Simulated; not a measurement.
All-electron atom: Rf3+ in [Rn] 5f14 7s0.5 6f0.5 (fractional occupations, a model configuration). Method: scalar-relativistic Kohn-Sham, TASK exchange with Perdew-Wang LDA correlation, spin-polarised, spherical densities, finite nucleus; open shells are filled with parallel spins first (spin-orbit coupling, left out, can overturn this in heavy ions); meta-GGA in the generalised Kohn-Sham scheme; Fermi nuclear charge, rms radius 5.95 fm (estimated from 0.836 A^(1/3) + 0.57 fm); computed with a radial shooting solver on a logarithmic mesh with Libxc functionals.

X-ray form factor f0, the Fourier transform of the density (f0(0) = 101):

| sin(theta)/lambda (1/angstrom) | f0 (electrons) |
|---|---|
| 0.05 | 99.949 |
| 0.1 | 97.292 |
| 0.15 | 93.654 |
| 0.2 | 89.341 |
| 0.25 | 84.655 |
| 0.3 | 79.891 |
| 0.4 | 70.938 |
| 0.5 | 63.324 |
| 0.6 | 57.083 |
| 0.8 | 47.666 |
| 1 | 40.895 |
| 1.25 | 34.597 |
| 1.5 | 29.604 |
| 2 | 21.766 |

Timing: the run behind this needed 0.35 s of wall time on one thread of Arm Neoverse V2. The host was shared, so the time is rough.
